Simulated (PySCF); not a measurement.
Ligand exchange on a metal centre used in film growth or etching (W NH2-CH3). Isolated molecules, 0 K electronic values unless said otherwise. One relaxed conformer stands for each flexible species; it need not be the lowest.

Computed with PBE-D3(BJ)/def2-TZVP // r2SCAN-D4/def2-SVP in PySCF. 

```json
[
 {"species": "1 of 6 NH2 replaced by CH3 ([W(NH2)5(CH3)])", "coordination number": "6", "LUMO (eV)": "[?]", "charge on the central atom (Mulliken) (e)": "1.10", "mean distance from the central atom to its bonded neighbours (Å)": "2.036", "HOMO (eV)": "-5.04"},
 {"species": "2 of 6 NH2 replaced by CH3 ([W(NH2)4(CH3)2])", "coordination number": "6", "LUMO (eV)": "-2.26", "charge on the central atom (Mulliken) (e)": "1.10", "mean distance from the central atom to its bonded neighbours (Å)": "[?]", "HOMO (eV)": "-5.12"},
 {"species": "3 of 6 NH2 replaced by CH3", "coordination number": "6", "LUMO (eV)": "-2.76", "charge on the central atom (Mulliken) (e)": "1.09", "mean distance from the central atom to its bonded neighbours (Å)": "2.090", "HOMO (eV)": "-5.51"},
 {"species": "4 of 6 NH2 replaced by CH3", "coordination number": "[?]", "LUMO (eV)": "-2.55", "charge on the central atom (Mulliken) (e)": "0.93", "mean distance from the central atom to its bonded neighbours (Å)": "[?]", "HOMO (eV)": "-5.58"},
 {"species": "5 of 6 NH2 replaced by CH3 ([W(NH2)(CH3)5])", "coordination number": "6", "LUMO (eV)": "-3.14", "charge on the central atom (Mulliken) (e)": "0.95", "mean distance from the central atom to its bonded neighbours (Å)": "[?]", "HOMO (eV)": "[?]"},
 {"species": "6 of 6 NH2 replaced by CH3 ([W(CH3)6])", "coordination number": "[?]", "LUMO (eV)": "-2.93", "charge on the central atom (Mulliken) (e)": "0.85", "mean distance from the central atom to its bonded neighbours (Å)": "2.162", "HOMO (eV)": "-5.82"}
]
```

**Question.** What belongs in the gaps?

**Answer.** 
- 1 of 6 NH2 replaced by CH3 ([W(NH2)5(CH3)]), LUMO (eV): -2.14
- 2 of 6 NH2 replaced by CH3 ([W(NH2)4(CH3)2]), mean distance from the central atom to its bonded neighbours (Å): 2.063
- 4 of 6 NH2 replaced by CH3, coordination number: 6
- 4 of 6 NH2 replaced by CH3, mean distance from the central atom to its bonded neighbours (Å): 2.118
- 5 of 6 NH2 replaced by CH3 ([W(NH2)(CH3)5]), mean distance from the central atom to its bonded neighbours (Å): 2.140
- 5 of 6 NH2 replaced by CH3 ([W(NH2)(CH3)5]), HOMO (eV): -5.60
- 6 of 6 NH2 replaced by CH3 ([W(CH3)6]), coordination number: 6
